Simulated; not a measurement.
Problem. Species: Fr26+. Configuration: [Kr] 4d10 4f14 7d1 (not the ground configuration). Calculated with a radial shooting solver on a logarithmic mesh with Libxc functionals: Dirac Kohn-Sham, LDA (Slater exchange, Perdew-Wang correlation), spin-unpolarised, spherical densities, finite nucleus; open shells fill j = l - 1/2 first; Fermi nuclear charge, rms radius 5.6951 fm. Some entries of the table are withheld. Estimate them.

orbital  occ.  eigenvalue (eV)  <r^2> (bohr^2)  r(max) (bohr)
1s1/2       2              (1)       0.0003061            (2)
2s1/2       2        -19191.65        0.004547        0.05280
2p1/2       2        -18519.90        0.003164        0.03815
2p3/2       4        -15611.20        0.004334        0.04645
3s1/2       2        -5258.173         0.02936         0.1486
3p1/2       2        -4949.815         0.02648         0.1379
3p3/2       4        -4287.962         0.03266         0.1545
3d3/2       4        -3783.623         0.02465         0.1192
3d5/2       6        -3645.206         0.02631         0.1237
4s1/2       2        -1783.235          0.1363         0.3310
4p1/2       2        -1645.662          0.1364            (3)
4p3/2       4        -1474.330          0.1638            (4)
4d3/2       4        -1250.166          0.1636         0.3476
4d5/2       6        -1217.645          0.1721         0.3571
4f5/2       6        -923.7543          0.1642         0.3056
4f7/2       8        -915.4142          0.1681         0.3097
7d3/2       1        -270.5262           4.072          2.073
7d5/2       0        -267.8394           4.152          2.096

Solution. 
(1) 1s1/2 eigenvalue (eV): -101766.2
(2) 1s1/2 r(max) (bohr): 0.008961
(3) 4p1/2 r(max) (bohr): 0.3271
(4) 4p3/2 r(max) (bohr): 0.3596

The run behind this took 0.12 s of wall time on one thread (processor not recorded).
